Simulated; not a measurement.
Coulomb parameter of the 5f shell of the neptunium ion Np2+ in the model configuration [Rn] 5f3.5 7s1.5, as a second difference U = [E(n + 0.5) + E(n - 0.5) - 2 E(n)] / (0.5)^2 with all orbitals relaxed. "Bare": the charge of the atom changes with n. "Screened": the 7s shell takes up the change at fixed total charge, which measures U(5f,5f) + U(7s,7s) - 2 U(5f,7s). Method: scalar-relativistic Kohn-Sham, LDA (Slater exchange, Perdew-Wang correlation), spin-unpolarised, spherical densities, finite nucleus; Fermi nuclear charge, rms radius 5.7436 fm; computed with a radial shooting solver on a logarithmic mesh with Libxc functionals.

\begin{tabular}{lrr}
case & configuration & E - E(n) (eV) \\ \hline
start & [Rn] 5f3.5 7s1.5 & 0.000 \\
bare +0.5 & [Rn] 5f4 7s1.5 & -9.363 \\
bare -0.5 & [Rn] 5f3 7s1.5 & 12.654 \\
screened +0.5 & [Rn] 5f4 7s1 & -1.993 \\
screened -0.5 & [Rn] 5f3 7s2 & 2.940 \\
\end{tabular}

U(bare) = 13.165 eV, U(screened by 7s) = 3.790 eV, against the Slater integral F0(5f,5f) = 18.664 eV with frozen orbitals.

Cost: 5 timed runs behind this took 0.13 to 0.14 s of wall time each (median 0.14 s), on one thread (processor not recorded).
